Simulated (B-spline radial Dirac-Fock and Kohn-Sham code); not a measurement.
Am⁵⁵⁺: scattering cross sections and density moments

System: americium as Am⁵⁵⁺, configuration [Kr] 4d4.

The computed values come from an atomic code on a B-spline grid: Dirac-Fock orbitals of the configuration average with a finite nucleus.

```
Sum of ⟨r⟩                          : 6.371 bohr
Sum of ⟨r²⟩                         : 1.574 bohr²
Sum of ⟨1/r⟩                        : 724.40 per bohr
Langevin diamagnetic susceptibility : -1.25 × 10⁻⁶ cm³/mol
Lamb shielding (α²/3)Σ⟨1/r⟩         : 12860 ppm
```

Coherent scattering is the Thomson cross section weighted by f₀², without anomalous dispersion; incoherent scattering is Klein-Nishina weighted by S. The Lamb formula is the non-relativistic shielding expression. Electron correlation is left out. A dash stands where the photon energy is too low for the approximation behind that column; near and below the binding energies the other columns are rough too.

| hν (keV) | coherent (b) | incoherent (b) | incoherent per electron (b) |
| --- | --- | --- | --- |
| 5 | 1016 | – | – |
| 10 | 894.6 | – | – |
| 17.4793 | 675.8 | 4.102 | 0.103 |
| 50 | 227.3 | 10.36 | 0.259 |
| 100 | 82.00 | 13.20 | 0.330 |
| 200 | 26.02 | 13.44 | 0.336 |
| 500 | 5.039 | 10.83 | 0.271 |
| 1000 | 1.354 | 8.218 | 0.205 |

Incoherent scattering overtakes coherent scattering between 200 and 500 keV.
